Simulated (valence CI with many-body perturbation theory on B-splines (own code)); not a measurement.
# Lv⁴²⁺: one-electron terms

Computed by valence CI with perturbative core correlation (CI+MBPT): six valence electrons over a frozen Dirac-Fock core [Xe] 4f14, a basis of 7 s, 7 p, 8 d, 6 f, 4 g, 1 h functions for each j, with the one-electron correlation potential Σ1 (screened to all orders), the two-electron term Σ2, the three-electron term Σ3, Breit, model QED; selected single and double excitations, second order for the rest, scaled by the run's own slope (own B-spline code, finite nucleus).

The last digits are not significant, and no measured levels were compared; by estimate large intervals hold to a few tenths of a per cent, small ones and those within an open d or f shell to about a per cent. Among the levels kept, up to 540 cm⁻¹ of a level comes from second order outside the variational space, and about a tenth of that is noise between levels of different J, which matters for small intervals. The list stops below the first excitations out of the core. Only levels of the ground parity were solved; by the run's estimate the other parity begins above the list, which can be wrong where configurations are misplaced. The start configuration was taken from a lighter ion of the sequence.

These are the spectroscopic orbitals of the CI (the correlating ones are not listed), shaped by the core and the other valence electrons. h is the expectation value of the core's Dirac-Fock operator, without the valence repulsion; Σ1 is computed up to l = 3 at one energy for each symmetry, that of its lowest orbital but kept below the first core excitation, so for empty shells it is not the orbital's own correlation shift; Breit and QED include the response of the core, and the two lowest orbitals of each symmetry also the frequency dependence of Breit exchange, which makes a step in that column.

```
Orbital  h (hartree)  Σ1 (cm⁻¹)  Breit (cm⁻¹)  QED (cm⁻¹)  ⟨r⟩ (bohr)
  6s1/2      -55.246     -16551         11476        7736      0.6877
  7s1/2      -36.897      -6701          6179        4219       1.032
  8s1/2      -26.449      -3571          3645        2544       1.446
  6p1/2      -52.941     -17289         17059        1738      0.7008
  7p1/2      -35.609      -7241          9428         976       1.052
  8p1/2      -25.653      -3897          5511         597       1.474
  6p3/2       -47.31     -10566          6210        1756      0.7919
  7p3/2      -32.492      -5023          3646        1041       1.157
  8p3/2      -23.734      -2864          2770         654       1.597
  5d3/2      -69.474     -22606         13158       -1110      0.4857
  6d3/2       -43.78     -10769          6139        -372      0.8105
  7d3/2      -30.441      -5477          3485        -198       1.198
  5d5/2      -67.538     -19873          8134        -341      0.5023
  6d5/2      -42.821     -10685          3985       -40.8      0.8305
  7d5/2      -29.891      -5486          2361       -13.9       1.222
  5f5/2      -58.904     -39900          3910       -1277      0.5136
  6f5/2      -38.593     -11805          2103        -536      0.8656
  5f7/2      -58.363     -33211          1476        -899      0.5205
  6f7/2      -38.307     -11137           906        -362      0.8732
  5g7/2      -50.026                    -56.0        -731      0.5185
  5g9/2      -49.919                    -1255        -616      0.5212
```

Among the shells of the start configuration 5d6, Σ1 is largest in size for 5d3/2, where it is 0.15 % of h.

Lowest root of each symmetry, sizes in configuration state functions:

| J | Parity | Roots | Reference | Variational | Second order | Change by selected CI (cm⁻¹) | Change by second order (cm⁻¹) |
| --- | --- | --- | --- | --- | --- | --- | --- |
| 0 | even | 5 | 9 | 23573 | 653885 | -40786 | -38 |
| 1 | even | 4 | 15 | 34437 | 1719155 | -33937 | -85 |
| 2 | even | 8 | 25 | 34010 | 2696451 | -34456 | -318 |
| 3 | even | 6 | 23 | 32064 | 3280990 | -31775 | -336 |
| 4 | even | 7 | 19 | 32830 | 3621064 | -31840 | -467 |
| 5 | even | 2 | 10 | 30958 | 3466463 | -32462 | -291 |
| 6 | even | 2 | 6 | 31002 | 3166192 | -31439 | -174 |

The calculation behind this took 38 min (wall time) on one thread of Intel Xeon at 2.3 GHz. The host was shared with other jobs, which can slow a run.
